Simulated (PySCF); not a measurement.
Ranking problems on computed properties.

Each SMILES stands for a single optimised conformer of the isolated species, non-relativistic unless stated; the electronic structure was computed with PySCF and density fitting.

Dipoles, sizes and rotational constants follow the conformer. The torsions of the flexible species, by atom-mapped SMILES:
- `[SiH3:1][O:2][SiH2:3][O:4][SiH3:5]`: Si1–O2–Si3–O4 12°, O2–Si3–O4–Si5 9°
- `[F:1][CH2:2][C:3]([Cl:4])([Cl:5])[Cl:6]`: F1–C2–C3–Cl4 60°
- `[CH3:1][C:2](=[O:3])[N:4]1[CH2:5][CH2:6]1`: C1–C2–N4–C5 144°
- `[CH3:1][CH2:2][CH2:3][Se@@:4]([CH3:5])=[O:6]`: C1–C2–C3–Se4 -70°, C2–C3–Se4–C5 -156°
- `[SiH3:1][S:2][c:3]1[cH:4][cH:5][cH:6][s:7]1`: Si1–S2–C3–C4 -177°

(1) Rank by HOMO energy, lowest first (wB97X-D/def2-SVPD at PBE0-D3(BJ)/def2-SVP geometries).
A. `[SiH3]O[SiH2]O[SiH3]`
B. `[SiH3]Sc1cccs1`
C. `CC(=O)N1CC1`
D. `FCC(Cl)(Cl)Cl`
E. `C1C2C(C=C2)C=1`
F. `CCC[Se@@](C)=O`

(2) By how much do the two ends of that ranking differ?

(3) Rank by electronic spatial extent ⟨r²⟩ about the centre of nuclear charge, highest first (wB97X-D/def2-SVPD at PBE0-D3(BJ)/def2-SVP geometries).
A. `FCC(Cl)(Cl)Cl`
B. `s1cnc(c1F)F`
C. `CC(=O)N1CC1`
D. `CCC[Se@@](C)=O`

(4) Give the two extremes of that set in Å².

(5) Rank by lowest singlet excitation, highest first (TDDFT wB97X-D/def2-SVPD at PBE0-D3(BJ)/def2-SVP geometries).
A. `CCC[Se@@](C)=O`
B. `[SiH3]O[SiH2]O[SiH3]`
C. `C1=CC2C=CC12`
D. `S([SiH3])c1cccs1`
E. `FCC(Cl)(Cl)Cl`

(6) Give the two extremes of that set as wavelengths.

(7) Rank by HOMO–LUMO gap, highest first (wB97X-D/def2-SVPD at PBE0-D3(BJ)/def2-SVP geometries).
A. `FC1=C(F)SC=N1`
B. `CC(N1CC1)=O`
C. `FCC(Cl)(Cl)Cl`
D. `CCC[Se@@](C)=O`
E. `C1=CC2C=CC12`

(8) Rank by lowest triplet excitation (Tamm–Dancoff), highest first (TDA wB97X-D/def2-SVPD at PBE0-D3(BJ)/def2-SVP geometries).
A. `CCC[Se@@](C)=O`
B. `C(C(Cl)(Cl)Cl)F`
C. `C1=CC2C=CC12`
D. `Fc1ncsc1F`
E. `[SiH2](O[SiH3])O[SiH3]`
F. `[SiH3]Sc1cccs1`

(9) Rank by vertical ionisation energy, highest first (ΔSCF wB97X-D/def2-SVPD at PBE0-D3(BJ)/def2-SVP geometries).
A. `FCC(Cl)(Cl)Cl`
B. `CCC[Se@@](C)=O`
C. `Fc1ncsc1F`
D. `[SiH3]O[SiH2]O[SiH3]`
E. `[SiH3]Sc1cccs1`
F. `C1=CC2C=CC12`

Answers

(1) D (-10.92 eV), A (-10.31 eV), C (-9.28 eV), E (-8.92 eV), F (-8.47 eV), B (-7.97 eV).

(2) By 2.95 eV, between `[SiH3]Sc1cccs1` and `FCC(Cl)(Cl)Cl`.

(3) D (968 bohr²), A (954 bohr²), B (728 bohr²), C (562 bohr²).

(4) `CC(=O)N1CC1`: 157 Å²; `CCC[Se@@](C)=O`: 271 Å².

(5) B (7.42 eV), E (6.61 eV), C (5.77 eV), A (5.40 eV), D (4.83 eV).

(6) `[SiH3]Sc1cccs1`: 257 nm; `[SiH3]O[SiH2]O[SiH3]`: 167 nm.

(7) C (11.67 eV), B (11.08 eV), E (10.36 eV), D (10.10 eV), A (9.60 eV).

(8) E (7.18 eV), B (6.01 eV), A (4.76 eV), C (4.08 eV), D (3.62 eV), F (3.46 eV).

(9) A (11.41 eV), D (10.56 eV), C (9.58 eV), F (9.22 eV), B (8.61 eV), E (8.04 eV).

Cost: 7 timed runs behind this (TDDFT wB97X-D/def2-SVPD; inputs of 8 to 16 atoms) took 36 s to 2.4 min of wall time each (median 69 s), on one thread (processor not recorded).
